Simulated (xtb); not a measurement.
BF, charge -1, doublet, at a GFN2-xTB geometry (the spin is typed, not shown lowest).

Input for xtb:
```
$ xtb mol.xyz --gfn 2 --chrg -1 --uhf 1 --ohess --json

# file mol.xyz
2

B     -0.00000000    -0.00000000    -1.05967647
F      0.00000000     0.00000000     0.58870915
```

Task: What harmonic frequencies (imaginary ones negative) does GFN2-xTB (xtb) give?

Result: 464 cm⁻¹

Task: What is the computed total energy at the end of the optimisation (GFN2-xTB)?

Result: -5.9111 Eh
